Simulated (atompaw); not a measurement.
## Building the PAW (atompaw) potential for Po (PBEsol, scalar-relativistic).

atompaw 4.2.0.5 input, output lines left out:

```
Po 84
GGA-PBESOL scalarrelativistic loggrid 2001 logderivrange -3 5 201
6 6 5 4 0 0
6 1 4
0 0 0
c
c
c
c
c
v
c
c
c
c
v
c
c
c
c
1
2.45 1.58 2.20 2.10
y
-0.4
n
y
3.25
n
custom polynom gramschmidtortho sinc
2 0 ultrasoft
2.45
1.95
2.45
2.45
```

Poles of the logarithmic derivatives, all-electron (AE) and pseudo (PS). s: poles at 0.1 (AE) and 0.1 (PS) Ry. p: poles at 2.0 (AE) and 2.0 (PS) Ry. Test radius 2.46 bohr.

- Cutoffs needed: 6 Ry and 15 Ry (the cutoffs (Ry, on a coarse ladder) from which the occupation-weighted sum of valence levels, in a spherical-Bessel basis at the reference potential, stays within 10 and 1 mRy of its value at 400 Ry)
- Ghost test: no extra level below or beside the all-electron valence levels (s, p, d, f tested) (spherical-Bessel basis up to 400 Ry, 20 bohr box)
- Lowest eigenvalue of the overlap operator: 0.01 (s channel)
- Overlap eigenvalues printed by atompaw (projector basis): 0.0105, 0.116, 0.375, 2.34
- Share of each valence orbital outside the PAW sphere: 6s 25 %, 6p 58 %

Run time: the atompaw run behind this took 14 s (wall time) on one thread (processor not recorded).
